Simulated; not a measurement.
Be IV, 1 electrons, occupied as 1s1.

Calculated with a radial shooting solver on a logarithmic mesh with Libxc functionals: Dirac Kohn-Sham, RPBE, spin-unpolarised, spherical densities, point nucleus.

Energy parts (eV):
total: -212.640
kinetic: 212.295
electron-nucleus: -429.952
Hartree: 33.414
exchange-correlation: -28.396

Orbitals (lengths in bohr, moments of r in powers of bohr; r(max) is where P^2 peaks; r(90%) holds 90 % of the orbital's charge):
orbital  occ.  eigenvalue (eV)  r(max)  <1/r>  r(90%)    <r^4>  small-component weight
1s1/2       1        -186.3654  0.2510  3.950   0.684  0.09932                2.08e-04

The highest occupied level is 1s1/2 at -186.37 eV. Summed over all electrons, <r^2> = 0.1970 bohr^2, which gives a Langevin (diamagnetic) susceptibility term of -0.156 x 10^-6 cm^3/mol. The density falls to 0.001 e/bohr^3 at r = 1.27 bohr.

Timing: the run behind this took 0.02 s (wall time) on one thread (processor not recorded).
